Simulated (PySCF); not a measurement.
An unknown is described by computed data only.

Elements present: C, H, N and Si. Monoisotopic mass: 130.0926 u.

* Valence photoelectron: vertical ionisation energy: 8.05 eV [ΔSCF wB97X-D/def2-SVPD]
* UV, first state: lowest singlet excitation: 6.05 eV (205 nm, f = 0.009) [TDDFT wB97X-D/def2-SVPD]
* Triplet: lowest triplet excitation (Tamm–Dancoff): 5.87 eV [TDA wB97X-D/def2-SVPD]
* Polarisability: 100.5 au [wB97X-D/def2-SVPD]
* 1H NMR: chemical shifts (computed TMS as zero) by class: 5.38 (2 H), 3.39 (2 H), 2.92 (2 H), 2.79 (2 H), 1.69 (2 H), 1.07 (3 H), -0.19 (1 H) ppm [GIAO KT2/pcSseg-1]
* 13C NMR: chemical shifts (computed TMS as zero) by class: 57.1 (1 C), 55.5 (1 C), 49.1 (1 C), 30.0 (1 C), 14.2 (1 C) ppm [GIAO KT2/pcSseg-1]
* Dipole: 0.73 D [wB97X-D/def2-SVPD]
* UV, strongest line: among the 10 lowest singlet transitions: S8 at 7.59 eV (163 nm, f = 0.091) [TDDFT wB97X-D/def2-SVPD]
* Rotational structure: rotational constants A, B, C: 3.913, 0.937, 0.791 GHz [PBE0-D3(BJ)/def2-SVP]

Gas-phase values; electronic properties from PySCF, density fitting. Levels stand in brackets. One conformer (not necessarily the lowest) at the PBE0-D3(BJ)/def2-SVP geometry, without solvent, vibrations or thermal averaging. NMR values are class means; diastereotopic atoms form classes of their own.

Question: Which formula fits the mass and the elements?

Answer: C5H14N2Si (calculated 130.0926). No other formula that holds each of these elements comes within 0.0003 u with a fitting electron parity and a possible valence count.

Question: Give a SMILES that accounts for the data.

Answer: Numbering: `[CH3:1][CH2:2][CH2:3][N:4]1[CH2:5][CH2:6][NH:7][SiH2:8]1`. Its formula, C5H14N2Si, gives 1 degree of unsaturation: 1 ring and 0 π bonds in the structure found. 5 carbons fall into 5 classes; from least to most shielded: chain sp3 carbon bound to nitrogen [C3] (57.1 ppm), ring sp3 carbon bound to nitrogen [C5] (55.5 ppm), ring sp3 carbon bound to nitrogen [C6] (49.1 ppm), chain CH2 carbon [C2] (30.0 ppm), methyl carbon [C1] (14.2 ppm). Hydrogen classes from least to most shielded: 2 H on an SiH2 silicon, Si8 (5.38 ppm), 2 H on an sp3 carbon bound to nitrogen, C6 (3.39 ppm), 2 H on an sp3 carbon bound to nitrogen, C5 (2.92 ppm), 2 H on an sp3 carbon bound to nitrogen, C3 (2.79 ppm), 2 H on a chain CH2 carbon, C2 (1.69 ppm), 3 H on a methyl carbon, C1 (1.07 ppm), 1 H on a silicon-bound nitrogen, N7 (-0.19 ppm). The first electron is taken from the HOMO, whose largest Löwdin shares are 0.53 on a silicon-bound nitrogen, 0.09 on each of 2 atoms of one kind (sp3 carbon bound to nitrogen) and 0.06 on the SiH2 silicon. The optimised geometry has point group C1 and is an asymmetric top. Structure: `CCCN1CCN[SiH2]1`. Computed isomers that give other values at the same levels: `CN(C)[C@H]1CCN[SiH2]1` (rotational constant A: 2.960 GHz; this holds for the one conformer computed); `CC(C)N1CCN[SiH2]1` (13C chemical shifts (computed TMS as zero) by class: 54.6 (1 C), 53.1 (1 C), 49.3 (1 C), 23.3 (2 C) ppm). The assignments are read from this structure; whether some other isomer fits the data as well wasn't checked.

Wall-clock times with 22 atoms in the input: KT2/pcSseg-1 NMR shielding (2 runs), 32 s to 2.7 min each; TDDFT wB97X-D/def2-SVPD, 2.7 min; PBE0-D3(BJ)/def2-SVP geometry optimisation (2 runs), 94 s to 5 min each. They ran on one thread of various AMD EPYC, Arm Neoverse and Intel Xeon processors. This isn't a like-for-like benchmark. The hosts were shared with other jobs, which can slow a run.
